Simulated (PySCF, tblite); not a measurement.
The geometries are computed with GFN2-xTB (gas phase). One conformer each, none proved a minimum here. Atom numbers follow the mapped SMILES.

**Question.** Rank these C–C bonds from shortest to longest.
A. C7–C8 in `[CH3:1][C:2]([CH3:3])([CH3:4])[P:5]1[CH2:6][CH:7]=[CH:8][CH2:9]1` with C2–P5–C6–C7 88°, P5–C6–C7–C8 11°, C7–C8–C9–P5 -11°, C2–P5–C9–C8 -88°
B. C3–C4 in `[OH:1][CH2:2][c:3]1[cH:4][cH:5][c:6]2[c:7]([cH:8]1)[CH2:9][CH2:10]2` with H–O1–C2–C3 -53°, O1–C2–C3–C4 86°
C. C3–C4 in `[CH3:1][C:2]1=[CH:3][CH2:4][CH2:5][P:6]1[c:7]1[cH:8][cH:9][cH:10][o:11]1` with C5–P6–C7–C8 -47°, C2–C3–C4–C5 18°, C3–C4–C5–P6 -26°, C4–C5–P6–C7 -73°, C1–C2–P6–C5 167°
D. C5–C9 in `[CH3:1][CH:2]([CH3:3])[C@@H:4]1[C@H:5]2[CH:6]=[CH:7][CH2:8][C@@H:9]12` with C1–C2–C4–C5 -84°
E. C5–C6 in `[CH3:1][S@+:2]1[CH2:3][CH2:4][CH2:5][C@H:6]1[CH2:7][F:8]` (charge +1) with C5–C6–C7–F8 -66°, C1–S2–C3–C4 -86°, S2–C3–C4–C5 -40°, C3–C4–C5–C6 50°, C4–C5–C6–C7 -158°

**Answer.** A (1.320 Å), B (1.391 Å), C (1.497 Å), D (1.512 Å), E (1.526 Å).

- 1.320 Å: drawn double, both ends alkene CH carbon, in a 5-membered ring
- 1.391 Å: aromatic, substituted aromatic carbon to aromatic CH carbon, in a 6-membered ring
- 1.497 Å: drawn single, alkene CH carbon to allylic carbon, in a 5-membered ring
- 1.512 Å: drawn single, both ends sp3 carbon at a ring junction, in a 3-membered ring
- 1.526 Å: drawn single, ring CH2 carbon to sp3 carbon bound to sulfur, in a 5-membered ring

**Question.** Order these C–C–C angles, narrowest first.
A. C1–C2–C3 in `[CH3:1][C:2]#[C:3][P:4]([CH3:5])[C:6]([CH3:7])([CH3:8])[CH3:9]`
B. C8–C7–C9 in `[OH:1][CH2:2][c:3]1[cH:4][cH:5][c:6]2[c:7]([cH:8]1)[CH2:9][CH2:10]2` with H–O1–C2–C3 -53°, O1–C2–C3–C4 86°
C. C1–C2–C3 in `[CH3:1][CH:2]([CH3:3])[C@@H:4]1[C@H:5]2[CH:6]=[CH:7][CH2:8][C@@H:9]12` with C1–C2–C4–C5 -84°
D. C6–C7–C8 in `[CH3:1][C:2]([CH3:3])([CH3:4])[P:5]1[CH2:6][CH:7]=[CH:8][CH2:9]1` with C2–P5–C6–C7 88°, P5–C6–C7–C8 11°, C7–C8–C9–P5 -11°, C2–P5–C9–C8 -88°
E. C4–C2–C5 in `[Cl:1][C:2]1([Cl:3])[CH2:4][CH2:5]1`
F. C8–C9–C10 in `[CH3:1][C:2]1=[CH:3][CH2:4][CH2:5][P:6]1[c:7]1[cH:8][cH:9][cH:10][o:11]1` with C5–P6–C7–C8 -47°, C2–C3–C4–C5 18°, C3–C4–C5–P6 -26°, C4–C5–P6–C7 -73°, C1–C2–P6–C5 167°

**Answer.** E (60.6°), F (106.0°), C (110.7°), D (116.5°), B (144.4°), A (177.2°).
